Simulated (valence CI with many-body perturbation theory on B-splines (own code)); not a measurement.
# Sg⁸²⁺: key properties

Calculated by relativistic CI+MBPT: six valence electrons over a frozen Dirac-Fock core [Ar], a basis of 7 s, 7 p, 8 d, 6 f, 4 g, 1 h functions for each j, with the one-electron correlation potential Σ1, the two-electron term Σ2, the three-electron term Σ3, Breit, model QED; selected CI, second order for the rest, scaled by the run's own slope (own B-spline code, finite nucleus).

No measured spectrum was set against this ion. As an estimate, large intervals hold to a few tenths of a per cent, small ones and those within an open d or f shell to about a per cent. Among the levels kept, up to 400 cm⁻¹ of a level comes from second order outside the variational space, and about a tenth of that is noise between levels of different J, which matters for small intervals. The list stops below the first excitations out of the core. Only levels of the ground parity were solved; by the run's estimate the other parity begins above the list, which can be wrong where configurations are misplaced.

Levels are named by their leading jj configuration (3d3/2^4 stands for four electrons in 3d with j = 3/2), which in mixed levels can hold well under half, so a name can repeat and another be missing.

Rates and lifetimes use the calculated energies. Strong lines usually hold to 10 to 20 %, long lifetimes can be off by a factor of two.

**Question.** What is the ground level?

**Answer.** (3d3/2^4 3d5/2^2) J=4, composition 43 % 3d⁶ ³F + 22 % 3d⁶ ⁵D + 17 % 3d⁶ ¹G, g = 1.187.

**Question.** Name the longest-lived excited levels whose lifetime is computed, and their main decay.

**Answer.** (3d3/2^4 3d5/2^2) J=2 at 117.60 × 10³ cm⁻¹ lives 9.44 s, mostly by E2 to (3d3/2^4 3d5/2^2) J=4; (3d3/2^4 3d5/2^2) J=0 at 394.79 × 10³ cm⁻¹ lives 33.0 ms, mostly by E2 to (3d3/2^4 3d5/2^2) J=2; (3d3/2^3 3d5/2^3) J=6 at 3062.4 × 10³ cm⁻¹ lives 23.5 μs, mostly by E2 to (3d3/2^4 3d5/2^2) J=4.

**Question.** What is the ionisation energy?

**Answer.** 11507 eV; NIST lists 11510 ± 170 eV (theoretical).

**Question.** How well does LS coupling describe the low levels?

**Answer.** Among the lowest 13 levels the leading LS term, summed over configurations, holds 49 % on average. For single configurations the figures are 49 % in LS and 100 % in jj coupling. Terms mix most in the J = 2 level at 117.60 × 10³ cm⁻¹, where the leading one holds 34 %.

Time and hardware: the run behind this took 2.8 min (wall time) on one thread of Intel Xeon at 2.3 GHz. The host was shared, so the time is rough.
